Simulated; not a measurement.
The numbers below are computed, except where a source is named.
Question: Ionisation of Fr, [Rn] 7s1, to Fr+, [Rn], under several functionals. Scalar-relativistic Kohn-Sham, spin-polarised, spherical densities, finite nucleus; open shells are filled with parallel spins first (spin-orbit coupling, left out, can overturn this in heavy ions); a radial shooting solver on a logarithmic mesh with Libxc functionals. Known Delta-SCF values: XLYP 4.159 eV; AM05 4.089 eV; PBE 4.150 eV. What does RPBE give, and what is its highest occupied eigenvalue?

Answer: 4.093 eV by Delta-SCF; the 7s eigenvalue is -2.298 eV. NIST: 4.073 eV (measured).

Cost: 16 timed runs behind this needed 0.43 to 0.56 s of wall time each (median 0.47 s), on one thread of Intel Xeon Platinum 8259CL. The hosts were shared, so the times are rough.
